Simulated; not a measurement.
Values are calculated unless marked as measured or tabulated.
Ts I, 117 electrons, occupied as [Rn] 5f14 6d10 7p5 7d2 (a chosen configuration; the ground configuration is not known). Level of theory: scalar-relativistic Kohn-Sham, PBEsol, spin-polarised, spherical densities, finite nucleus; open shells are filled with parallel spins first (spin-orbit coupling, left out, can overturn this in heavy ions); Fermi nuclear charge, rms radius 6.13 fm (estimated from 0.836 A^(1/3) + 0.57 fm) (a radial shooting solver on a logarithmic mesh with Libxc functionals).

Unscreened Slater integrals over Kohn-Sham orbitals (cm^-1). They are taken over the spin-up orbitals.

integral,value
"F0(7d,7d)",39426
"F2(7d,7d)",20324
"F4(7d,7d)",13259
"F0(7d,7p)",49031
"F2(7d,7p)",19116
"G1(7d,7p)",16464
"G3(7d,7p)",10425
"F0(7d,6d)",51853
"F2(7d,6d)",8885.6
"F4(7d,6d)",3388.3
"G0(7d,6d)",1358.6
"G2(7d,6d)",1814.6
"G4(7d,6d)",1542.9
"F0(7d,6p)",52506
"F2(7d,6p)",6544.4
"G1(7d,6p)",2546.4
"G3(7d,6p)",1829.5
"F0(7p,7p)",77436
"F2(7p,7p)",42602
"F0(7p,6d)",93563
"F2(7p,6d)",33680
"G1(7p,6d)",13192
"G3(7p,6d)",11248
"F0(7p,6p)",96615
"F2(7p,6p)",25866
"G0(7p,6p)",3976.5
"G2(7p,6p)",5645.5
"F0(6d,6d)",148720
"F2(6d,6d)",80512
"F4(6d,6d)",54876
"F0(6d,6p)",165630
"F2(6d,6p)",84713
"G1(6d,6p)",97330
"G3(6d,6p)",62004
"F0(6p,6p)",192900
"F2(6p,6p)",106000

Derived for the open shells (J is the average intra-shell exchange parameter used in DFT+U). 7p: J = F2/5 = 8520 cm^-1. 7d: Racah B = F2/49 - 5 F4/441 = 264.4 cm^-1, C = 35 F4/441 = 1052 cm^-1, C/B = 3.98, F4/F2 = 0.652, J = (F2 + F4)/14 = 2399 cm^-1.

The run behind this needed 0.38 s of wall time on one thread (processor not recorded).
